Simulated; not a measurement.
The same path of Cl4H3NSn (9 atoms, charge 0, multiplicity 1) was run twice with different band settings. Lost on the way: Sn1–Cl2, N6–H9. Made: Cl2–H9.

The calculation used RKS PBE0-D4/def2-SVP.

Relaxed end points:

```xyz
9
Properties=species:S:1:pos:R:3
Sn -0.109 0.015 0.153
Cl 0.493 -0.173 2.424
Cl 2.053 0.050 -0.765
Cl -0.838 2.116 -0.629
Cl -0.907 -1.913 -0.944
N -2.287 -0.020 1.075
H -2.809 -0.808 0.690
H -2.769 0.850 0.847
H -2.227 -0.118 2.090
```

```xyz
9
Properties=species:S:1:pos:R:3
Sn -0.629 -0.013 -0.488
Cl -0.298 1.012 3.227
Cl 1.395 -0.997 0.037
Cl -0.458 2.276 -0.761
Cl -1.364 -0.926 -2.503
N -1.950 -0.384 1.021
H -2.105 -1.386 1.147
H -2.856 0.052 0.839
H -1.132 0.366 2.422
```

Common settings: spring 5.0 eV/Å²; optimiser quadratic models (default); start path through a guess of the saddle point; force threshold 0.03 eV/Å; iteration limit 60; end points relaxed.

| run | movable images | climbing image |
| --- | --- | --- |
| 1 | 5 | yes |
| 2 | 1 | no |

**Question.** What does each run give, and how far can it be trusted?

**Answer.** Run 1: converged after 25 iterations, highest image 1.459 eV above the first end. A vibrational analysis at the climbing image gives one clearly imaginary mode, 157i cm⁻¹: a first-order saddle point.
Run 2: converged after 22 iterations, highest image 1.408 eV above the first end. The highest image is an end point: on this band no image between the ends rises above it. So few images can step over the top or miss a turn of the path.
The orbitals stay closed-shell, which can raise the energy where a bond breaks towards radicals; this wasn't checked here.

Wall-clock times: PBE0-D4/def2-SVP relaxation (2 runs, 9 atoms), 31 to 41 s each; PBE0-D4/def2-SVP vibrational analysis, 98 s; PBE0-D4/def2-SVP path search (2 runs, 9 atoms), 67 s to 6.1 min each. They ran on 4 threads of Arm Neoverse V1. Launch command: `dft run input.yaml --threads 4 --pin off --max-ram 5120MiB --backend cpu --events-out ev --progress --plain --runs-dir out`. Each time covers all that its run computed. The hosts were shared, and the program was a development build.
